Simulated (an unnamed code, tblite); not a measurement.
Removing and adding an electron: Be(vinyl)2 (C₄H₆Be). The state is a singlet with charge 0. Geometry: PBE0-D4/def2-SVP. The unnamed code, gas phase; energy differences of separate SCF runs; the oxidised species was run as a doublet alone; the reduced species was run as a doublet alone.

```xyz
11

Be    0.146    0.430    0.156
C    -0.495    1.125   -1.223
C    -1.708    0.795   -1.705
H     0.046    1.887   -1.805
H    -2.349    0.049   -1.219
H    -2.134    1.248   -2.610
C     0.774   -0.305    1.521
C     1.487   -1.445    1.469
H     0.633    0.110    2.532
H     1.699   -1.961    0.523
H     1.901   -1.933    2.361
```

The xTB rows come from tblite. HOMO above LUMO, or a gap near zero within one spin, warns that the state may not be the lowest or that an electron is smeared out.

| level | −HOMO (eV) | vertical IE (eV) | −LUMO (eV) | vertical EA (eV) | HOMO–LUMO gap (eV) | IE − EA (eV) | remarks |
| --- | --- | --- | --- | --- | --- | --- | --- |
| PBE-D4/def2-TZVP | 6.73 | 9.46 | 1.80 | – | 4.93 | – | gap within one spin near zero (+1 doublet) |
| PBE-D4/def2-TZVPD | 6.75 | – | 1.84 | -0.40 | 4.91 | – | HOMO above zero (-1 doublet) |
| PBE0-D4/def2-TZVP | 7.80 | 9.68 | 0.86 | – | 6.94 | – | – |
| PBE0-D4/def2-TZVPD | 7.82 | – | 0.92 | -0.59 | 6.90 | – | HOMO above zero (-1 doublet) |

(1) Estimate the rows for GFN1-xTB, GFN2-xTB, r2SCAN-D4/def2-TZVP, r2SCAN-D4/def2-TZVPD.

Answers

(1) 
| level | −HOMO (eV) | vertical IE (eV) | −LUMO (eV) | vertical EA (eV) | HOMO–LUMO gap (eV) | IE − EA (eV) | remarks |
| --- | --- | --- | --- | --- | --- | --- | --- |
| GFN1-xTB | 11.34 | 14.18 | 7.29 | 4.37 | 4.05 | 9.81 | – |
| GFN2-xTB | 9.89 | 12.81 | 6.29 | 3.15 | 3.60 | 9.67 | – |
| r2SCAN-D4/def2-TZVP | 6.91 | 9.47 | 1.54 | – | 5.37 | – | gap within one spin near zero (+1 doublet) |
| r2SCAN-D4/def2-TZVPD | 6.93 | – | 1.57 | -0.49 | 5.36 | – | HOMO above zero (-1 doublet) |

   A HOMO above zero means that the electron is unbound at that level or that self-interaction error raises the level; the energy of removing that electron tells which. Raw xTB energy differences between charge states are shifted by several eV; the methods need an empirical correction for them. A negative affinity means that the extra electron isn't bound; its size then hangs on the basis.

Wall time of the runs with 11 atoms in the input: PBE0-D4/def2-TZVP single point in the unnamed code (2 runs), 4.3 to 10 s each on 2 threads; PBE-D4/def2-TZVP single point in the unnamed code (2 runs), 3.4 to 14 s each on 2 threads; r2SCAN-D4/def2-TZVP single point in the unnamed code (2 runs), 6.5 to 15 s each on 2 threads; PBE-D4/def2-TZVPD single point in the unnamed code (2 runs), 4.9 to 26 s each on 2 threads; PBE0-D4/def2-TZVPD single point in the unnamed code (2 runs), 6.5 to 34 s each on 2 threads; r2SCAN-D4/def2-TZVPD single point in the unnamed code (2 runs), 9.5 to 49 s each on 2 threads. They ran on Arm Neoverse N1. The hosts were shared, so the times are rough. The unnamed code was a development build.
